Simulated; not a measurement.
Consider the isomerisation: `NCC([SiH3])S` → `CNCS[SiH3]`.

Program: an electronic-structure code. Geometries: PBE0-D4/def2-TZVP. ΔE: electronic, gas phase. CBS: MP2 limit from def2 TZ/QZ plus the TZ coupled-cluster correction, frozen cores. Functionals use def2-TZVPP. B3LYP here is the variant with VWN-RPA as its local correlation; programs differ in this. One conformer a species, not always the lowest.

(1) Is it downhill or uphill in electronic energy at CCSD(T)/CBS, and by how much? (Estimate.)

(2) What do these levels give: PBE0-D4, B3LYP-D4, r2SCAN, PBE0, B3LYP, SCS-MP2/def2-TZVPP, CCSD/def2-TZVPP, CCSD(T)/def2-TZVPP, HF/def2-QZVPP, MP2/def2-QZVPP, SCS-MP2/def2-QZVPP, CCSD/CBS(def2)? (An estimate is asked.)

Largest T1 diagnostic among the species: 0.011.

## Answers

(1) The program gave: Downhill: ΔE = -0.32 eV.

(2) The calculation gave: PBE0-D4 -0.39, B3LYP-D4 -0.41, r2SCAN -0.45, PBE0 -0.43, B3LYP -0.48, SCS-MP2/def2-TZVPP -0.32, CCSD/def2-TZVPP -0.30, CCSD(T)/def2-TZVPP -0.30, HF/def2-QZVPP -0.46, MP2/def2-QZVPP -0.31, SCS-MP2/def2-QZVPP -0.34, CCSD/CBS(def2) -0.32 eV.

The D4 term adds +0.07 eV with B3LYP and +0.04 eV with PBE0; it sums over pairs of atoms, weighted by their polarisabilities, and B3LYP, whose exchange is more repulsive, gets the larger term. In def2-TZVPP, CCSD(T) changes the Hartree–Fock value by +0.16 eV (the triples alone add +0.00 eV) and MP2 changes it by +0.15 eV.

Wall-clock times of runs on species here (14 atoms): PBE0-D4/def2-TZVPP single point (2 runs), 3 to 4.5 s each; MP2/def2-QZVPP single point (2 runs), 26 to 44 s each; PBE0-D4/def2-TZVP relaxation (2 runs), 62 to 66 s each; CCSD(T)/def2-TZVPP single point (2 runs), 7.1 min each. They ran on 4 threads of Intel Xeon Platinum 8488C. The hosts were shared, and the program was a development build.
